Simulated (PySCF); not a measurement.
Mapped SMILES: `[cH:1]1[cH:2][cH:3][n:4]2[cH:5][n:6][cH:7][c:8]2[cH:9]1` (H(Xn): hydrogen on atom n).

Geometry: PBE0-D3(BJ)/def2-SVP; GIAO absolute shieldings from PySCF 2.14, gas phase, non-relativistic, averaged over equivalent atoms.

At PBE0/pcSseg-1 (183 basis functions, 22 s wall time on 1 thread of an Arm Neoverse V1, shared host):
```csv
atoms,σ (ppm)
C8,49.8
C5,55.5
C3,58.4
C7,59.1
C9,59.5
C1,61.8
C2,66.7
N6,-54.7
N4,38.7
H(C5),23.30
H(C3),23.41
H(C7),23.64
H(C9),23.73
H(C1),24.54
H(C2),24.69
```

**Question.** Predict the values at B97-2/pcSseg-1 on the same geometry.

**Answer.** 
| atoms | σ at B97-2/pcSseg-1 | change |
| --- | --- | --- |
| C8 | 51.8 | +2.0 |
| C5 | 57.3 | +1.8 |
| C3 | 60.3 | +1.9 |
| C7 | 60.9 | +1.8 |
| C9 | 61.7 | +2.2 |
| C1 | 63.9 | +2.1 |
| C2 | 68.6 | +1.9 |
| N6 | -48.9 | +5.8 |
| N4 | 41.3 | +2.6 |
| H(C5) | 23.45 | +0.15 |
| H(C3) | 23.58 | +0.17 |
| H(C7) | 23.80 | +0.16 |
| H(C9) | 23.92 | +0.19 |
| H(C1) | 24.72 | +0.18 |
| H(C2) | 24.87 | +0.18 |

The largest change is at N6 (pyridine-type nitrogen of an azole). Cost: 183 basis functions, 21 s wall time on 1 thread of an Arm Neoverse V1, shared host. The order of the carbon signals is the same at both levels.
